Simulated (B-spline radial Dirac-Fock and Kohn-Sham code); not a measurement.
**Auger decay of the 4s hole in Md²⁺**

System: Md²⁺, configuration [Rn] 5f13, inside a Watson sphere of charge -2 and radius 1.6 Å (a model of the Madelung potential; inside it an electron's potential energy is raised by 18.0 eV).

The run's input, task.json:

```json
{"items": [{
  "Z": 101,
  "q": 2,
  "cfg": [[1, 0, 2], [2, 0, 2], [2, 1, 6], [3, 0, 2], [3, 1, 6], [3, 2, 10], [4, 0, 2], [4, 1, 6], [4, 2, 10], [4, 3, 14], [5, 0, 2], [5, 1, 6], [5, 2, 10], [5, 3, 13], [6, 0, 2], [6, 1, 6]],
  "A": 258,
  "rrms": 5.8921,
  "watson": [-2, 1.6],
  "do": ["binding", "quiet", "decay"],
  "holes": ["K", "L1", "L2", "L3", "M1", "M2", "M3", "M4", "M5", "N1", "N2", "N3", "N4", "N5", "N6", "N7"]
}]}
```

Launch: `python xray_run.py task.json out`

Level of theory: independent-particle rates on relativistic LDA orbitals of the hole state (multipoles up to L = 3, Coulomb Auger matrix elements, transition energies from Dirac-Fock); a radial finite-basis atomic code. Kinetic energies are configuration averages from the vacuum level; the two-hole energies are estimated from single-hole states.

```tsv
transition	kinetic energy (eV)	width (meV)	share (%)
N1-N2O4	19.90	1210	7.5
N1-N2O5	35.25	2270	14.0
N1-N3O1	99.08	752	4.6
N1-N2P1	120.2	199	1.2
N1-N2P2	149.0	166	1.0
N1-N2P3	166.5	200	1.2
N1-N2O6	178.4	1020	6.3
N1-N2O7	180.9	1110	6.8
N1-N3O2	185.1	959	5.9
N1-N3O3	289.7	683	4.2
N1-N3O4	417.2	555	3.4
N1-N4O1	417.6	346	2.1
N1-N3O5	433.1	684	4.2
N1-N5O1	487.9	475	2.9
N1-N3P1	517.8	141	0.9
N1-N3P2	546.4	147	0.9
N1-N5O2	574.1	180	1.1
N1-N6N6	–	182	1.1
N1-N6N7	–	334	2.1
N1-N7N7	–	298	1.8
N1-N6O1	–	414	2.6
N1-N7O1	–	532	3.3
N1-N6O3	–	309	1.9
N1-N7O3	–	301	1.9
```

A dash stands for an energy that rests on an unreliable hole state.

Coster-Kronig rates are the weakest part of this model and often come out 1.5 to 2.5 times too large. The listed channels hold 83 % of the non-radiative rate. Summed by principal shells, of 16.2 eV in all: NNO 81.0 %, NNP 8.1 %, NNN 7.0 %, NOO 3.3 %, NOP 0.5 %.

Values without a named source are computed, but for edge energies of neutral atoms, which are taken from tables.
